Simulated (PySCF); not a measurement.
## Correlation energy of Po²⁺ (polonium, charge +2)

Starting occupation: [Xe] 4f14 5d10 6s2 6p2, 6p1/2 with m_j = -1/2, +1/2. Computed with PySCF 2.14 in x2c-TZVPPall-2c with one added diffuse shell each of s, p, d, f type (12s12p10d4f, 126 functions), with X2C-1e with screened-nucleus spin-orbit coupling, Gaussian nucleus. Frozen: [Kr] 4d10 4f14; 22 electrons correlated; the 26 highest virtual spinors left out.

MP2 pair energies summed by pair of shells (mhartree):

| pair | energy | share (%) |
| --- | --- | --- |
| 5d3/2-5d5/2 | -114.34 | 21.0 |
| 5d5/2-5d5/2 | -85.04 | 15.6 |
| 5d5/2-6s1/2 | -46.72 | 8.6 |
| 5d3/2-5d3/2 | -35.21 | 6.5 |
| 5d5/2-5p3/2 | -29.61 | 5.4 |
| 5d5/2-6p1/2 | -29.44 | 5.4 |
| 5d3/2-6s1/2 | -29.02 | 5.3 |
| 5d3/2-5p3/2 | -20.94 | 3.8 |
| 5d3/2-6p1/2 | -18.86 | 3.5 |
| 6p1/2-6s1/2 | -18.60 | 3.4 |
| 6s1/2-6s1/2 | -13.87 | 2.5 |
| 6p1/2-6p1/2 | -13.09 | 2.4 |
| 5d5/2-5p1/2 | -13.06 | 2.4 |
| 5p3/2-5p3/2 | -11.18 | 2.1 |
| 5p1/2-5p3/2 | -9.34 | 1.7 |
| 5d5/2-5s1/2 | -9.18 | 1.7 |
| 5d3/2-5p1/2 | -8.37 | 1.5 |
| 5p3/2-6s1/2 | -7.64 | 1.4 |
| 5p3/2-5s1/2 | -6.88 | 1.3 |
| 5d3/2-5s1/2 | -6.16 | 1.1 |
| 5p3/2-6p1/2 | -5.00 | 0.9 |
| 5p1/2-5s1/2 | -3.18 | 0.6 |
| 5p1/2-6s1/2 | -2.55 | 0.5 |
| 5p1/2-5p1/2 | -2.52 | 0.5 |
| 5s1/2-5s1/2 | -1.96 | 0.4 |
| 5p1/2-6p1/2 | -1.44 | 0.3 |
| 5s1/2-6s1/2 | -1.02 | 0.2 |
| 5s1/2-6p1/2 | -0.59 | 0.1 |

Total MP2 correlation energy: -544.81 mhartree.

The virtual space was cut to 108 spinors, which keep -540.27 of the -544.81 mhartree of MP2 correlation.

```csv
level,correlation energy (mhartree)
CCSD,-505.68
```

Diagnostics: T1 = 0.0039, largest double amplitude 0.093.

Cost of the coupled-cluster step: 330 s of wall time on 4 threads of Neoverse-V2 (shared host), for 22 occupied and 108 virtual spinors.

Iterations:

```
Init t2, MP2 energy = -0.54027193219327
CCSD nocc = 22, nmo = 130
Init t2, MP2 energy = -0.54027193219327
Init E_corr(GCCSD) = -0.54027193219327
cycle = 1  E_corr(GCCSD) = -0.492981524058405  dE = 0.0472904081  norm(t1,t2) = 0.057184
cycle = 2  E_corr(GCCSD) = -0.505083933646037  dE = -0.0121024096  norm(t1,t2) = 0.0211493
cycle = 3  E_corr(GCCSD) = -0.504234786849245  dE = 0.000849146797  norm(t1,t2) = 0.0114744
cycle = 4  E_corr(GCCSD) = -0.505817311875687  dE = -0.00158252503  norm(t1,t2) = 0.00498044
cycle = 5  E_corr(GCCSD) = -0.505706948791562  dE = 0.000110363084  norm(t1,t2) = 0.000886768
cycle = 6  E_corr(GCCSD) = -0.505673617356278  dE = 3.33314353e-05  norm(t1,t2) = 0.000127223
cycle = 7  E_corr(GCCSD) = -0.505681916080337  dE = -8.29872406e-06  norm(t1,t2) = 2.81994e-05
cycle = 8  E_corr(GCCSD) = -0.505681663051193  dE = 2.53029144e-07  norm(t1,t2) = 3.39614e-06
cycle = 9  E_corr(GCCSD) = -0.505681497123845  dE = 1.65927348e-07  norm(t1,t2) = 7.77664e-07
cycle = 10  E_corr(GCCSD) = -0.505681525887089  dE = -2.87632435e-08  norm(t1,t2) = 1.29835e-07
cycle = 11  E_corr(GCCSD) = -0.505681525941674  dE = -5.45855583e-11  norm(t1,t2) = 2.78489e-08
GCCSD converged
E(GCCSD) = -22219.37392213503  E_corr = -0.5056815259416741
```

This basis was not built for core-valence correlation, so the inner-shell part is incomplete.
